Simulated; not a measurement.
A set of 12 reactions (redistribution), with CCSD(T)/CBS values in kJ/mol:

```
                                                                                     reaction      ΔE
                   `Cl[SiH2][SiH2][GeH3]` + `[SH][GeH3]` → `S[SiH2][GeH3]` + `Cl[SiH2][GeH3]`   -21.1
                   `S[SiH2][SeH]` + `[OH][AlH][AlH2]` → `[OH][AlH][SiH2][SeH]` + `[AlH2][SH]`   -71.6
                          `[F][GeH2][SiH3]` + `COB(F)OC` → `COB(F)O[SiH3]` + `[CH3][GeH2][F]`  -173.8
              `C[O][GeH]([F])[O]C` + `[OH][Zn][SeH]` → `C[O][GeH]([F])[SeH]` + `C[O][Zn][OH]`    74.6
                `C[Si](O)(F)[SiH3]` + `[CH3][Sn][NH2]` → `C[Si](N)(O)[SiH3]` + `[CH3][Sn][F]`    33.6
`[CH3][GeH]([CH3])[Cl]` + `[BH2][GeH2][SiH3]` → `[CH3][GeH]([CH3])[SiH3]` + `[BH2][GeH2][Cl]`    27.6
                                `BC[SiH2][NH][AlH2]` + `CCBO` → `BC[SiH2]CC` + `OB[NH][AlH2]`   -41.5
    `O[SiH](O)O[SiH](F)F` + `[SiH3]C#[C][GeH3]` → `F[SiH](F)C#C[SiH3]` + `O[SiH](O)[O][GeH3]`    84.0
                                     `C[CH](C)[GeH]` + `CBN(C)C` → `C[N](C)[GeH]` + `CBC(C)C`    40.4
           `S[SiH2][SeH]` + `[NH2][Al]([NH2])[Br]` → `[SeH][SiH2]Br` + `[NH2][Al]([NH2])[SH]`    21.2
                              `C[SiH2][NH][ZnH]` + `BC(=C)C` → `BC(=C)[SiH2]C` + `C[NH][ZnH]`   124.9
                    `C=C(Cl)[SiH2][SiH3]` + `C[SiH2]BS` → `C=C(Cl)[SiH2]S` + `C[SiH2]B[SiH3]`    64.2
```

Program: an electronic-structure code. Geometries: PBE0-D4/def2-TZVP. ΔE: electronic, gas phase. CCSD(T)/CBS adds triple-zeta CCSD(T) − MP2 to the extrapolated MP2 energy (def2 sets, frozen cores). This one scheme is used for every species. Functionals use def2-TZVPP. B3LYP here is the variant with VWN-RPA as its local correlation; programs differ in this. Elements past krypton have def2 core potentials. For Br, Ge, Se, Sn outer-core shells are correlated without core-valence functions, which leaves a few kJ/mol of doubt a bond. Scalar relativity is left out up to krypton. Each species was taken in one conformer, which may not be the lowest.

(1) Give the mean, mean absolute and largest difference (level minus CCSD(T)/CBS, kJ/mol) for: r2SCAN-D4, PBE0-D4, ωB97X-V, ωB97M-V, PBE, PBE0, B3LYP, HF/def2-TZVPP, MP2/def2-TZVPP, SCS-MP2/def2-TZVPP, CCSD/def2-TZVPP, CCSD(T)/def2-TZVPP, HF/def2-QZVPP, HF/CBS(def2). (Best estimate.)

The largest T1 diagnostic in the set is 0.017, for `C[O][Zn][OH]` (customary mark 0.02).

CCSD(T)/CBS is a level of theory with its own doubt, and the functionals carry their triple-zeta basis error, so these figures describe this set and don't rank the functionals.

Results:

(1) The calculation gave: 
```json
{"level": "r2SCAN-D4", "mean": "-1.1", "mean absolute": "4.1", "largest": "9.6"}
{"level": "PBE0-D4", "mean": "0.3", "mean absolute": "4.7", "largest": "19.6"}
{"level": "ωB97X-V", "mean": "-0.7", "mean absolute": "3.4", "largest": "10.2"}
{"level": "ωB97M-V", "mean": "-1.1", "mean absolute": "2.1", "largest": "4.5"}
{"level": "PBE", "mean": "-0.7", "mean absolute": "8.0", "largest": "29.6"}
{"level": "PBE0", "mean": "0.6", "mean absolute": "4.5", "largest": "20.0"}
{"level": "B3LYP", "mean": "-0.6", "mean absolute": "3.8", "largest": "12.7"}
{"level": "HF/def2-TZVPP", "mean": "2.1", "mean absolute": "6.4", "largest": "20.6"}
{"level": "MP2/def2-TZVPP", "mean": "-0.6", "mean absolute": "3.2", "largest": "-11.6"}
{"level": "SCS-MP2/def2-TZVPP", "mean": "-0.6", "mean absolute": "2.8", "largest": "-8.0"}
{"level": "CCSD/def2-TZVPP", "mean": "1.0", "mean absolute": "1.7", "largest": "5.0"}
{"level": "CCSD(T)/def2-TZVPP", "mean": "0.7", "mean absolute": "1.9", "largest": "5.7"}
{"level": "HF/def2-QZVPP", "mean": "1.8", "mean absolute": "6.5", "largest": "19.9"}
{"level": "HF/CBS(def2)", "mean": "1.8", "mean absolute": "6.5", "largest": "19.8"}
```

Wall-clock times of runs on species here (5 to 16 atoms): PBE0-D4/def2-TZVPP single point (47 runs), 0.9 to 16 s each on 2 to 4 threads, plus one NVIDIA H100 GPU for 4 of the runs; wB97X-V/def2-TZVPP single point (47 runs), 2.2 to 28 s each on 2 to 4 threads, plus one NVIDIA H100 GPU for 4 of the runs; wB97M-V/def2-TZVPP single point (47 runs), 3.1 to 35 s each on 2 to 4 threads, plus one NVIDIA H100 GPU for 4 of the runs; MP2/def2-QZVPP single point (41 runs), 4.7 to 52 s each on 2 to 4 threads, plus one NVIDIA H100 GPU for 7 of the runs; CCSD(T)/def2-TZVPP single point (43 runs), 4.4 s to 21 min each on 2 to 4 threads, plus one NVIDIA H100 GPU for 9 of the runs; CCSD(T)/def2-QZVPP single point (2 runs), 59 s to 4 min each on 2 threads, plus one NVIDIA H100 GPU for one of the runs. They ran on various AMD EPYC, Arm Neoverse and Intel Xeon processors (where recorded). Some hosts and some GPUs were shared with other jobs. The program was a development build.
